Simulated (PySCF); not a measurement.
Mapped SMILES: `[CH3:1][S:2][GeH2:3][O:4][SiH3:5]`. Hydrogens are named by the atom that carries them.

Geometry: PBE0-D3(BJ)/def2-SVP; GIAO shifts from PySCF 2.14.0 with density-fitted response routines, gas phase, non-relativistic, averaged over equivalent atoms.

At PBE0/pcSseg-1 (163 basis functions, 22 s wall time on 1 thread of an Arm Neoverse V2, shared host):
| atoms | δ (ppm) |
| --- | --- |
| C1 | 15.5 |
| S2 | -127.8 |
| Ge3 | 24.4 |
| O4 | 18.9 |
| Si5 | -35.7 |
| H(Ge3) | 5.58 |
| H(Si5) | 4.99 |
| H(C1) | 2.21 |

References, each an isolated molecule treated in the same way: ¹³C (σ = 184.41 ppm), ²⁹Si (σ = 351.99 ppm), ¹H (σ = 31.27 ppm) against TMS; ³³S (σ = 495.66 ppm) vs CS2; GeMe4 for ⁷³Ge (σ = 1330.28 ppm); H2O for ¹⁷O (σ = 334.56 ppm).

Question: Predict the values at HF/pcSseg-2 on the same geometry.

Answer: 
```json
{"atoms": "C1", "δ at HF/pcSseg-2": "13.2", "change": "-2.3"}
{"atoms": "S2", "δ at HF/pcSseg-2": "-172.7", "change": "-44.9"}
{"atoms": "Ge3", "δ at HF/pcSseg-2": "-14.2", "change": "-38.6"}
{"atoms": "O4", "δ at HF/pcSseg-2": "-10.0", "change": "-28.9"}
{"atoms": "Si5", "δ at HF/pcSseg-2": "-45.1", "change": "-9.4"}
{"atoms": "H(Ge3)", "δ at HF/pcSseg-2": "4.99", "change": "-0.59"}
{"atoms": "H(Si5)", "δ at HF/pcSseg-2": "4.54", "change": "-0.45"}
{"atoms": "H(C1)", "δ at HF/pcSseg-2": "2.15", "change": "-0.06"}
```

δ = σ(ref) − σ, references computed at the same level: ¹³C (σref 191.47), ²⁹Si (σref 382.96), ¹H (σref 31.68) vs TMS; ³³S (σref 522.21) vs CS2; GeMe4 for ⁷³Ge (σref 1492.80); H2O for ¹⁷O (σref 326.33).

The largest change is at S2 (sulfur bonded to C, Ge). Cost: 333 basis functions, 34 s wall time on 1 thread of an Arm Neoverse V2, shared host.

Relativistic effects, spin–orbit coupling among them, are left out; they matter for Ge and for the light atoms bonded to it. Experimental scales use liquid or dissolved standards, which lie at an offset from isolated H2O (liquid H2O: subtract about 36 ppm).
